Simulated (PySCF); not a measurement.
# CaAt and its ions

UHF-MP2; Ca def2-SVP, At def2-SVP with ECP60; scalar-relativistic core potentials (PySCF 2.14). Neutral (UHF): doublet (σ ↑), Re = 2.996 Å, ωe = 204 cm⁻¹, De = 2.59 eV.

CaAt⁺ (RHF): singlet (closed shell), Re = 2.850 Å, ωe = 252 cm⁻¹. The energies at the minima are -938.31865 hartree for CaAt and -938.10104 for CaAt⁺.

(1) Work out the adiabatic ionisation energy, without and with harmonic zero-point energies (1 hartree = 27.2114 eV, 1 eV = 8065.5 cm⁻¹), and the change of the bond length.

Correlated steps freeze 9 core orbitals. Correlated levels converge slowly with the basis: in double zeta they bind strong bonds too weakly, by up to about 1 eV, and carry superposition errors of some tenths. Spin–orbit coupling is left out, which matters for elements this heavy, above all for dissociation energies. States were picked by a PBE0 search and need not be the measured ground states.

Neutral and ion stand on different kinds of reference determinant, which adds to the error of the difference.

## Answers

(1) At MP2: 0.21761 hartree = 5.921 eV between the minima; the zero-point term (252.0 − 204.0)/2 cm⁻¹ = +0.003 eV makes it 5.924 eV. Re changes by -14.6 pm against the neutral. The electron leaves a σ orbital, and the shorter bond of the ion fits an antibonding orbital, or a change in how ionic the bond is.
